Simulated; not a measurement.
`C[SiH](N)[GaH2]`. Total charge 0; spin multiplicity 1.

Cartesian coordinates in Å:
```
C 0.026 -0.094 -1.740
Si 0.131 0.469 0.044
N 1.646 -0.054 0.696
Ga -1.618 -0.408 1.458
H -0.911 0.237 -2.193
H 0.847 0.330 -2.326
H 0.083 -1.182 -1.817
H -0.037 1.965 0.015
H 1.764 -0.092 1.696
H 2.508 0.225 0.252
H -3.099 -0.598 0.952
H -1.339 -0.798 2.964
```

(1) What are the harmonic wavenumbers in cm⁻¹ at PBE0-D4/def2-TZVP (finite differences of forces, unscaled)? (Estimate.)

(2) Is this a minimum?

(3) Give the ideal-gas thermochemistry at 298.15 K and 1 bar (rigid rotor, harmonic oscillator; point group C1, symmetry number 1).

(4) And at 400, 500, 600, 800 and 1000 K?

Results:

(1) The calculation gave: 89, 117, 140, 171, 185, 279, 321, 383, 417, 533, 655, 692, 746, 754, 773, 843, 902, 911, 1272, 1446, 1451, 1585, 1923, 1935, 2103, 3045, 3125, 3140, 3587, 3682.

(2) Yes, all 30 modes are real.

(3) Zero-point energy 222.5 kJ/mol; H(298) − E = 247.4 kJ/mol; entropy 375.4 J/(mol·K), of which translation 169.7, rotation 115.1, vibration 90.5; G(298) − E = 135.5 kJ/mol. Modes under 100 cm⁻¹ are hindered rotations or soft bends, so the harmonic entropy is rough.

(4) 
```csv
T (K),H − E (kJ/mol),S (J/mol/K),G − E (kJ/mol)
400,261.7,416.6,95.1
500,277.8,452.2,51.6
600,295.3,484.2,4.8
800,334.1,539.8,-97.8
1000,376.5,587.1,-210.6
```

Wall-clock times of runs on this molecule (12 atoms): PBE0-D4/def2-TZVP relaxation, 64 s; PBE0-D4/def2-TZVP vibrational analysis, 2.8 min. They ran on 4 threads of Arm Neoverse V1. The hosts were shared, so the times are rough. The program was a development build.
